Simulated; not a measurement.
`F[Si](Cl)(Br)Br` + CH₄ → `C[Si](F)(Cl)Br` + HBr at 500 K and 1 bar (formal exchange of groups at the Si–Br bond).

Program: an electronic-structure code. Geometries: PBE0-D4/def2-TZVP. ΔE: electronic, gas phase. CCSD(T)/CBS adds triple-zeta CCSD(T) − MP2 to the extrapolated MP2 energy (def2 sets, frozen cores). This one scheme is used for every species. For Br outer-core shells are correlated without core-valence functions, which leaves a few kJ/mol of doubt a bond. Scalar relativity is left out up to krypton.

```csv
species,CCSD(T)/CBS energy (Eh),H − E (kJ/mol),S (J/(mol·K))
`F[Si](Cl)(Br)Br`,-5995.50423,58.9,413.7
CH₄,-40.46206,135.6,206.8
`C[Si](F)(Cl)Br`,-3462.01883,157.6,418.1
HBr,-2573.91920,30.5,213.7
```

H − E and S are ideal-gas, rigid-rotor, harmonic terms from PBE0-D4/def2-TZVP, for one conformer and one mirror image of each species. 1 Eh = 2625.50 kJ/mol, R = 8.31446 J/(mol·K).

Task: By hand: ΔE, ΔH, ΔS and ΔG.

Result: ΔE = (-3462.01883) + (-2573.91920) − (-5995.50423) − (-40.46206) = 0.02826 Eh = 74.2 kJ/mol. Δ(H − E) = 157.6 + 30.5 − 58.9 − 135.6 = -6.4, so ΔH = 67.8 kJ/mol. ΔS = 418.1 + 213.7 − 413.7 − 206.8 = 11.3 J/(mol·K). ΔG = 67.8 − 500 × (11.3)/1000 = 62.1 kJ/mol.

Task: By hand: the equilibrium constant, and the temperature at which ΔG would vanish if ΔH and ΔS stayed fixed.

Result: log₁₀ K = −ΔG/(RT ln 10) = -6.5. ΔG = 0 at ΔH/ΔS = 6000 K, far beyond where these terms or the molecules hold.

The number of gas molecules stays the same, so ΔS is small and ΔH decides. A doubt of 5 kJ/mol in ΔE shifts log₁₀ K by 0.5 here. Other conformers and mirror images would add mixing entropy, several J/(mol·K) or more a flexible species. These are equilibria of isolated gas molecules and say nothing of rates. Largest T1 diagnostic: 0.009 (customary marks: 0.02 for closed shells, 0.045 for open ones).

Wall times of runs on species here (2 to 8 atoms): PBE0-D4/def2-TZVP relaxation (4 runs), 0.85 to 30 s each; PBE0-D4/def2-TZVP vibrational analysis (4 runs), 1.7 s to 2.5 min each. They ran on 2 to 4 threads of AMD EPYC 7R13 or Arm Neoverse V1 (where recorded). Some hosts were shared, and the program was a development build.
